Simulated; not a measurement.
Reactions of H$_{4}$NO$_{2}$Y, SMILES `[NH2][Y]([OH])[OH]`.

Program: an electronic-structure code. Geometries: PBE0-D4/def2-TZVP. ΔE: electronic, gas phase. CBS: MP2 limit from def2 TZ/QZ plus the TZ coupled-cluster correction, frozen cores. This one scheme is used for every species. def2 core potentials past Kr. For Ge, Se, Y outer-core shells are correlated without core-valence functions, which leaves a few kJ/mol of doubt a bond. Scalar relativity is left out up to krypton. Each species was taken in one conformer, which may not be the lowest.

(1) Order these by ΔE at CCSD(T)/CBS, lowest first. (An estimate is asked.)
A. `[NH2][Y]([OH])[OH]` + HCl → `[OH][Y]([OH])[Cl]` + NH₃
B. `[NH2][Y]([OH])[OH]` + `CC[SeH]` → `[CH3][Y]([OH])[OH]` + `NC[SeH]`
C. `[NH2][Y]([OH])[OH]` + H–F → `[OH][Y]([OH])[F]` + NH₃
D. `[NH2][Y]([OH])[OH]` + NH₃ → `[NH2][Y]([NH2])[OH]` + H₂O
E. `[NH2][Y]([OH])[OH]` + `C[O][Y]([NH2])[Cl]` → `C[O][Y]([OH])[OH]` + `[NH2][Y]([NH2])[Cl]`
F. `[NH2][Y]([OH])[OH]` + `[SiH3][O][Ge][Cl]` → `[OH][Y]([OH])[Cl]` + `[NH2][Ge][O][SiH3]`
G. `[NH2][Y]([OH])[OH]` + `C[SiH](N)[SiH2]O` → `[NH2][Y]([NH2])[OH]` + `C[SiH](O)[SiH2]O`
H. `[NH2][Y]([OH])[OH]` + H–F → `[NH2][Y]([OH])[F]` + H₂O

Largest T1 diagnostic: 0.014, for `[OH][Y]([OH])[F]`.

## Answers

(1) A (-143.2 kJ/mol), C (-131.1 kJ/mol), F (-81.4 kJ/mol), H (-56.4 kJ/mol), E (+5.1 kJ/mol), G (+35.6 kJ/mol), D (+78.6 kJ/mol), B (+161.6 kJ/mol).

Wall times of runs on species here (2 to 14 atoms): PBE0-D4/def2-TZVP relaxation (19 runs), 0.65 s to 6.6 min each; PBE0-D4/def2-TZVP vibrational analysis (18 runs), 0.8 s to 9.1 min each. They ran on 2 to 4 threads of various AMD EPYC, Arm Neoverse and Intel Xeon processors (where recorded). Some hosts were shared, and the program was a development build.
